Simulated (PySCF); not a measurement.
Br₂Si (SMILES Br[Si]Br), singlet, at a GFN2-xTB geometry; HF/cc-pVDZ, IEF-PCM(2-propanol) run with PySCF.

Input for PySCF:
```python
from pyscf import gto, scf, solvent

mol = gto.Mole()
mol.atom = '''
    Si    0.01731405    0.01588450    1.20721761
    Br    0.95367080   -1.44993136   -0.23613453
    Br   -0.96059642    1.44357756   -0.24675252
'''
mol.basis = 'cc-pvdz'
mol.verbose = 4
mol.build()

mf = scf.RHF(mol)
mf = mf.PCM()
mf.with_solvent.method = 'IEF-PCM'
mf.with_solvent.eps = 19.264
mf.with_solvent.vdw_scale = 1.0
mf.kernel()
mf.analyze()
```

What the program printed (banner, timings and long lists left out):

```
PySCF version 2.14.0

[INPUT] verbose = 4
[INPUT] num. atoms = 3
[INPUT] num. electrons = 84
[INPUT] charge = 0
[INPUT] spin (= nelec alpha-beta = 2S) = 0
[INPUT] symmetry False subgroup None
[INPUT] Mole.unit = angstrom
[INPUT] Symbol           X                Y                Z      unit          X                Y                Z       unit  Magmom
[INPUT]  1 Si     0.017314050000   0.015884500000   1.207217610000 AA    0.032718812607   0.030017354626   2.281310655652 Bohr   0.0
[INPUT]  2 Br     0.953670800000  -1.449931360000  -0.236134530000 AA    1.802176624995  -2.739973169818  -0.446229590253 Bohr   0.0
[INPUT]  3 Br    -0.960596420000   1.443577560000  -0.246752520000 AA   -1.815264150038   2.727966227968  -0.466294683346 Bohr   0.0

nuclear repulsion = 416.286861866836
number of shells = 17
number of NR pGTOs = 195
number of NR cGTOs = 72
basis = cc-pvdz
ecp = {}

******** <class 'pyscf.solvent._attach_solvent.PCMRHF'> ********
method = PCMRHF
initial guess = minao
damping factor = 0
level_shift factor = 0
DIIS = <class 'pyscf.scf.diis.CDIIS'>
diis_start_cycle = 1
diis_space = 8
diis_damp = 0
SCF conv_tol = 1e-09
SCF conv_tol_grad = None
SCF max_cycles = 50
direct_scf = True
direct_scf_tol = 1e-13
******** <class 'pyscf.solvent.pcm.PCM'> (In testing) ********

WARN: PCM is an experimental feature. It is still in testing.
Features and APIs may be changed in the future.

lebedev_order = 29 (302 grids per sphere)
eps = 19.264
frozen = False
Set gradient conv threshold to 3.16228e-05
Initial guess from minao.
PCM E_diel = -0.00135818916751015
Solvent Energy = -0.00135818916751015
init E= -5431.74602947181
  HOMO = -0.235136995470969  LUMO = -0.0215839714829404  gap/eV = 5.81107
PCM E_diel = -0.0243229424771466
Solvent Energy = -0.0243229424771466
cycle= 1 E= -5433.73797358461  delta_E= -1.99  |g|= 0.287  |ddm|= 1.54
  HOMO = -0.360006912823443  LUMO = -0.00461773002873  gap/eV = 9.67063
PCM E_diel = -0.00761753221174137
Solvent Energy = -0.00761753221174137
cycle= 2 E= -5433.7713049688  delta_E= -0.0333  |g|= 0.104  |ddm|= 0.586
  HOMO = -0.348281442521774  LUMO = 0.0226949768386235  gap/eV = 10.09478
PCM E_diel = -0.00988352413117314
Solvent Energy = -0.00988352413117314
cycle= 3 E= -5433.77512613529  delta_E= -0.00382  |g|= 0.0223  |ddm|= 0.129
  HOMO = -0.347058749783978  LUMO = 0.0268256359075274  gap/eV = 10.17391
PCM E_diel = -0.00969221015058968
Solvent Energy = -0.00969221015058968
cycle= 4 E= -5433.77572630702  delta_E= -0.0006  |g|= 0.00824  |ddm|= 0.0763
  HOMO = -0.348127504345922  LUMO = 0.0264151029227231  gap/eV = 10.19182
PCM E_diel = -0.00956728948596511
Solvent Energy = -0.00956728948596511
cycle= 5 E= -5433.77583218084  delta_E= -0.000106  |g|= 0.00254  |ddm|= 0.0389
  HOMO = -0.347911970032241  LUMO = 0.0265949545434399  gap/eV = 10.19085
PCM E_diel = -0.00954110352131516
Solvent Energy = -0.00954110352131516
cycle= 6 E= -5433.77584313498  delta_E= -1.1e-05  |g|= 0.000617  |ddm|= 0.0144
  HOMO = -0.347859534349833  LUMO = 0.0266470073561142  gap/eV = 10.19084
PCM E_diel = -0.00953001605864982
Solvent Energy = -0.00953001605864982
cycle= 7 E= -5433.77584361178  delta_E= -4.77e-07  |g|= 8.45e-05  |ddm|= 0.00311
  HOMO = -0.347837506342409  LUMO = 0.0266586580332304  gap/eV = 10.19056
PCM E_diel = -0.00952953727037126
Solvent Energy = -0.00952953727037126
cycle= 8 E= -5433.77584361758  delta_E= -5.8e-09  |g|= 1.95e-05  |ddm|= 0.000198
  HOMO = -0.347835716011701  LUMO = 0.0266585333853937  gap/eV = 10.19051
PCM E_diel = -0.00952955339214341
Solvent Energy = -0.00952955339214341
cycle= 9 E= -5433.77584361801  delta_E= -4.27e-10  |g|= 3.78e-06  |ddm|= 5.24e-05
  HOMO = -0.347835763157802  LUMO = 0.0266585162165949  gap/eV = 10.19051
PCM E_diel = -0.00952960487814778
Solvent Energy = -0.00952960487814778
Extra cycle  E= -5433.77584361803  delta_E= -2.27e-11  |g|= 1.73e-06  |ddm|= 6.86e-06
converged SCF energy = -5433.77584361803
**** SCF Summaries ****
Total Energy =                       -5433.775843618029285
Nuclear Repulsion Energy =             416.286861866835864
One-electron Energy =                -8396.032846910116859
Two-electron Energy =                 2545.979671030129794
Two-electron Coulomb Energy =         2745.580381296677842
DFT Exchange-Correlation Energy =     -199.600710266548049
HOMO-LUMO gap [eV] =                    10.190508398338430
**** MO energy ****
MO #1   energy= -490.064433287084  occ= 2
MO #2   energy= -490.06443077726   occ= 2
MO #3   energy= -68.8780731624116  occ= 2
MO #4   energy= -65.2012826476841  occ= 2
MO #5   energy= -65.201280416993   occ= 2
MO #6   energy= -58.5576566073744  occ= 2
MO #7   energy= -58.5576544164883  occ= 2
MO #8   energy= -58.5571851521981  occ= 2
MO #9   energy= -58.5571829171957  occ= 2
MO #10  energy= -58.5569681175574  occ= 2
MO #11  energy= -58.5569659147957  occ= 2
MO #12  energy= -9.84938814880442  occ= 2
MO #13  energy= -9.84938391676702  occ= 2
MO #14  energy= -7.4598892825459   occ= 2
MO #15  energy= -7.459886884027    occ= 2
MO #16  energy= -7.45569589426562  occ= 2
MO #17  energy= -7.45569374755266  occ= 2
MO #18  energy= -7.45461170933636  occ= 2
MO #19  energy= -7.45460953867302  occ= 2
MO #20  energy= -6.21550737521584  occ= 2
MO #21  energy= -4.31590259929952  occ= 2
MO #22  energy= -4.31549658196424  occ= 2
MO #23  energy= -4.31431015832973  occ= 2
MO #24  energy= -3.19567972808767  occ= 2
MO #25  energy= -3.19566086447422  occ= 2
MO #26  energy= -3.19390633112942  occ= 2
MO #27  energy= -3.19390400036824  occ= 2
MO #28  energy= -3.1926160529206   occ= 2
MO #29  energy= -3.19260227607002  occ= 2
MO #30  energy= -3.18824271478431  occ= 2
MO #31  energy= -3.18823353495521  occ= 2
MO #32  energy= -3.18816836442549  occ= 2
MO #33  energy= -3.18816047125837  occ= 2
MO #34  energy= -1.02785234454302  occ= 2
MO #35  energy= -0.997328961856507 occ= 2
MO #36  energy= -0.634756200222599 occ= 2
MO #37  energy= -0.489902204164084 occ= 2
MO #38  energy= -0.461855266633836 occ= 2
MO #39  energy= -0.445305137790443 occ= 2
MO #40  energy= -0.415597349365371 occ= 2
MO #41  energy= -0.400432696452305 occ= 2
MO #42  energy= -0.347835763157802 occ= 2
MO #43  energy= 0.0266585162165949 occ= 0
MO #44  energy= 0.128349086699638  occ= 0
MO #45  energy= 0.135336375302418  occ= 0
MO #46  energy= 0.360095547901925  occ= 0
MO #47  energy= 0.402139807799365  occ= 0
MO #48  energy= 0.418527013456569  occ= 0
MO #49  energy= 0.446769724675695  occ= 0
MO #50  energy= 0.472272395590794  occ= 0
 ** Mulliken pop on meta-lowdin orthogonal AOs  **
 ** Mulliken pop  **
 ** Mulliken atomic charges  **
charge of    0Si =      0.61783
charge of    1Br =     -0.30891
charge of    2Br =     -0.30892
Dipole moment(X, Y, Z, Debye):  0.03081,  0.02849,  2.18217
```
